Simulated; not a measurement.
`B[SiH](C)[SiH3]` and `B[SiH]([SiH3])O[SiH3]` differ in one atom or group.

PBE0-D4/def2-TZVP geometries, multiplicity 1. Each molecule was computed in one conformer, which needn't be the lowest.

```json
{"property": "size of the dipole moment (PBE/def2-TZVPP) / D", "`B[SiH](C)[SiH3]`": "1.01"}
{"property": "HOMO energy (PBE/def2-TZVPP) / eV", "`B[SiH](C)[SiH3]`": "-6.55"}
{"property": "HOMO–LUMO gap (ωB97M-V/def2-TZVPP) / eV", "`B[SiH](C)[SiH3]`": "9.15"}
{"property": "LUMO energy (PBE/def2-TZVPP) / eV", "`B[SiH](C)[SiH3]`": "-3.28"}
{"property": "HOMO–LUMO gap (B3LYP/def2-TZVPP) / eV", "`B[SiH](C)[SiH3]`": "4.89"}
{"property": "LUMO energy (PBE0/def2-TZVPP) / eV", "`B[SiH](C)[SiH3]`": "-2.35"}
```

Question: What does the change do to each property? (Best estimate.)

Answer: The calculation gave: 
| property | `B[SiH]([SiH3])O[SiH3]` | shift |
| --- | --- | --- |
| size of the dipole moment (PBE/def2-TZVPP) / D | 0.18 | -0.83 |
| HOMO energy (PBE/def2-TZVPP) / eV | -6.49 | 0.06 |
| HOMO–LUMO gap (ωB97M-V/def2-TZVPP) / eV | 8.99 | -0.16 |
| LUMO energy (PBE/def2-TZVPP) / eV | -3.50 | -0.22 |
| HOMO–LUMO gap (B3LYP/def2-TZVPP) / eV | 4.68 | -0.21 |
| LUMO energy (PBE0/def2-TZVPP) / eV | -2.54 | -0.19 |

Dipoles are sizes alone; their direction can turn.

B3LYP here is the variant with VWN-RPA as its local correlation; programs differ in this.

Wall-clock times of runs on species here (13 to 14 atoms): PBE0-D4/def2-TZVPP single point (2 runs), 3.3 to 5.5 s each; B97M-V/def2-TZVPP single point, 11 s; PBE0-D4/def2-TZVP relaxation (2 runs), 26 s to 1.9 min each; PBE0-D4/def2-TZVP vibrational analysis, 2.6 min. They ran on 4 threads of Arm Neoverse V1 or Intel Xeon Platinum 8375C. The hosts were shared, so the times are rough. The program was a development build.
